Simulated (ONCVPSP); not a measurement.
Cutoff test, astatine (At), ONCV

| Property | Result |
| --- | --- |
| Element | At |
| Generator | ONCVPSP 4.0.1 |
| Type | optimised norm-conserving Vanderbilt (ONCV) |
| Functional | PBE |
| Relativity | scalar-relativistic |
| Frozen core | [Kr] 4d10 4f14 |
| Valence charge | 25 |
| Reference configuration | 5s2 5p6 5d10 6s1.75 6p5.25 |
| Partial waves | 5s+6s: rc 1.50 bohr, ncon 4, nbas 8, qcut 7.4 1/bohr, 2 projectors; 5p+6p: rc 1.20 bohr, ncon 5, nbas 10, qcut 13.2 1/bohr, 2 projectors; 5d: rc 1.10 bohr, ncon 3, nbas 6, qcut 9.6 1/bohr, 2 projectors, debl 2.7 Ha |
| Local potential | polynomial inside 1.05 bohr (lpopt 3, dvloc0 0 Ha) |
| Core correction | Teter function, fcfact 4.4, rcfact 1.4 |

Task: For each optimised wave give the share of its norm inside rc, the residual kinetic energy above qcut (Ha) and the cutoffs (Ha) for errors of 10, 1, 0.1 and 0.01 mHa per electron.

Result:

```csv
wave,norm inside rc,residual KE,10 mHa,1 mHa,0.1 mHa,0.01 mHa
5s,0.991,3.1e-05,9.5,19.2,24.6,64.0
6s,0.238,3.0e-04,12.4,23.8,46.1,102.1
5p,0.855,1.4e-06,51.7,63.7,73.3,80.4
6p,0.044,2.6e-07,40.4,55.9,67.2,76.2
5d,0.532,1.1e-04,23.4,28.6,47.7,124.7
d projector 2,0.104,4.9e-05,22.4,28.0,35.1,119.7
```

The occupied waves need 64 Ha and 73 Ha for 1 and 0.1 mHa.

Run time: the ONCVPSP run behind this took 4.3 s (wall time) on one thread (processor not recorded).
